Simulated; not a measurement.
## Which is lower?

The two ends of one reaction step of CH6ClNSi, closed shell (PBE0-D4/def2-TZVP).

A:

```xyz
10
angstrom
Si -0.5814 -0.0857 0.4742
N 1.3273 0.4379 0.1605
C -1.2636 -0.7957 -0.9143
H 1.8331 -0.3988 -0.1160
H -0.2870 -0.8872 1.6872
Cl -1.0406 1.8705 1.0505
H 1.7966 0.8827 0.9470
H 1.3388 1.0778 -0.6302
H -1.6726 -0.2376 -1.7469
H -1.4506 -1.8638 -0.9120
```

B:

```csv
atom,x (Å),y (Å),z (Å)
Si1,-0.1453,0.0568,0.6208
N2,1.4288,0.6773,0.4062
C3,-0.7109,-0.7829,-0.9316
H4,-0.0440,-1.6111,-1.1818
H5,-0.1132,-0.8295,1.8062
Cl6,-1.5664,1.5082,1.0746
H7,1.9443,1.0180,1.2023
H8,1.6513,1.2129,-0.4182
H9,-0.7204,-0.0794,-1.7681
H10,-1.7242,-1.1702,-0.8105
```

Basis: def2-TZVPP; cores frozen in the correlated methods. B3LYP uses VWN-RPA correlation.

(1) Which structure is lower at CCSD(T), and by how much? (Judge from chemistry; the value comes from the calculation.)

The T1 diagnostic stays at or below 0.011.

Results:

(1) The calculation gives: B, by 2.482 eV (electronic energy, against the other). By their contacts, A is CH₆ClNSi ([CH2][SiH]([NH3])[Cl]) and B is CH₆ClNSi ([CH3][SiH]([NH2])[Cl]).

All methods give the same order:

```json
{"method": "SPW92", "E(B) − E(A) (eV)": "-2.292"}
{"method": "PBE-D4", "E(B) − E(A) (eV)": "-2.316"}
{"method": "BLYP-D4", "E(B) − E(A) (eV)": "-2.344"}
{"method": "r2SCAN-D4", "E(B) − E(A) (eV)": "-2.458"}
{"method": "B97M-V", "E(B) − E(A) (eV)": "-2.446"}
{"method": "PBE0-D4", "E(B) − E(A) (eV)": "-2.455"}
{"method": "B3LYP-D4", "E(B) − E(A) (eV)": "-2.461"}
{"method": "r2SCAN0-D4", "E(B) − E(A) (eV)": "-2.534"}
{"method": "BHLYP-D4", "E(B) − E(A) (eV)": "-2.607"}
{"method": "CAM-B3LYP-D4", "E(B) − E(A) (eV)": "-2.544"}
{"method": "wB97X-V", "E(B) − E(A) (eV)": "-2.558"}
{"method": "wB97M-V", "E(B) − E(A) (eV)": "-2.474"}
{"method": "B2PLYP", "E(B) − E(A) (eV)": "-2.490"}
{"method": "PBE-QIDH", "E(B) − E(A) (eV)": "-2.539"}
{"method": "RPA on PBE", "E(B) − E(A) (eV)": "-2.460"}
{"method": "HF", "E(B) − E(A) (eV)": "-2.775"}
{"method": "MP2", "E(B) − E(A) (eV)": "-2.490"}
{"method": "CCSD", "E(B) − E(A) (eV)": "-2.543"}
{"method": "CCSD(T)", "E(B) − E(A) (eV)": "-2.482"}
```

Labels in which every atom is bracketed show which atoms are joined, not bond orders.

For scale, one of the runs: CCSD(T)/def2-TZVPP, 230 basis functions, launched by `dft run in.yaml --threads 4 --pin off --events-out ev --progress --plain --max-ram 9574MiB`. The run took 53 s on 4 CPU threads of an Arm Neoverse V2 (shared host), with 3.7 GiB of host memory at its peak.
